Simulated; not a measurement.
Two structures of CH7AlSSi, closed shell, reached by relaxing down either side of one saddle point (PBE0-D4/def2-TZVP). Energies are electronic, without zero-point energy. Basis: def2-TZVPP and def2-QZVPP; cores frozen in the correlated methods. Extrapolation: Hartree–Fock as exp(−7.88 √X), correlation as X^−2.97. First:

Al1  (-0.315, -0.185, -0.418)
Si2  (0.456, -0.216, 1.910)
S3  (-1.859, -1.627, -1.000)
H4  (-1.952, -2.176, 0.222)
C5  (0.337, 1.025, -1.797)
H6  (1.919, -0.493, 1.996)
H7  (-0.245, -1.259, 2.714)
H8  (0.223, 1.097, 2.580)
H9  (0.153, 2.068, -1.518)
H10  (-0.138, 0.845, -2.764)
H11  (1.419, 0.921, -1.926)
(Å)

Second:

```
atom    x (Å)    y (Å)    z (Å)
 Al1  -1.0012  -0.5726  -1.3697
 Si2   0.3197  -0.3455   1.8761
  S3  -2.3980  -2.0052  -1.5579
  H4  -0.5665  -0.8883   0.7880
  C5   0.2787   0.8708  -1.5560
  H6   1.7299  -0.5242   1.4555
  H7   0.0268  -1.1080   3.1109
  H8   0.0119   1.0945   2.0475
  H9   0.0307   1.7043  -0.8940
 H10   0.2780   1.2408  -2.5842
 H11   1.2902   0.5333  -1.3162
```

(1) Which bonds change from the first to the second?

(2) Give the saddle point's structure and its height above each. (Judge from chemistry; the value comes from the calculation.)

No T1 diagnostic of these runs exceeds 0.018.

Results:

(1) CH₇AlSSi ([CH3][Al]([SiH3])[SH]) → CH₃AlS ([CH3][Al][S]) + SiH₄; bonds formed: Si2–H4; bonds broken: Al1–Si2, S3–H4.

(2) By the calculation: 185.5 kJ/mol above the first and 95.0 kJ/mol above the second (CCSD(T) at an estimated basis limit (MP2 extrapolated from triple and quadruple zeta, plus CCSD(T) − MP2 in triple zeta)).
```xyz
11
angstrom
Al -0.6527 -0.3896 -0.8360
Si 0.1963 -0.4295 1.7275
S -2.0449 -1.9103 -0.7568
H -0.9631 -1.2705 0.6414
C 0.3745 1.0214 -1.6753
H 1.6559 -0.6207 1.4966
H -0.2343 -1.2982 2.8522
H -0.0598 0.9937 2.0867
H 0.1672 1.9876 -1.2081
H 0.1139 1.0861 -2.7354
H 1.4470 0.8298 -1.5927
```

Labels in which every atom is bracketed show which atoms are joined, not bond orders.

For scale, one of the runs: CCSD(T)/def2-TZVPP, 255 basis functions, launched by `dft run in.yaml --threads 4 --pin off --events-out ev --progress --plain --max-ram 9574MiB`. The run took 90 s on 4 CPU threads of an Arm Neoverse V1 (shared host), with 5 GiB of host memory at its peak.
